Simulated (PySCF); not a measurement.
How methods differ on the excitation energy of Po⁺

Po⁺ [Xe] 4f14 5d10 6s2 6p3 (4S) → Po⁺ [Xe] 4f14 5d10 6s1 6p3 7s1 (6S), as a difference of total energies. All numbers are calculated (PySCF 2.14, a scalar-relativistic core potential, in aug-cc-pVQZ-PP with ECP60MDF). Correlated levels: valence: 5s2 5p6 5d10 frozen. The calculations carry no spin-orbit coupling.

| method | excitation energy (eV) |
| --- | --- |
| UHF | 16.888 |
| MP2 (valence) | 17.772 |
| SCS-MP2 (valence) | 18.173 |
| CCSD (valence) | 17.849 |
| CCSD(T) (valence) | 17.881 |

**Question.** How much does correlation contribute at CCSD(T) (valence)?

**Answer.** 17.881 − (16.888) = 0.993 eV, measured against UHF.

Spin-orbit coupling is strong in these open shells (close to jj coupling). The scalar numbers leave it out and a first-order estimate fails, so it can dominate the gap to the real levels.

The promoted electron is Rydberg-like, and one or two diffuse shells describe it only roughly, which tends to raise the upper state.
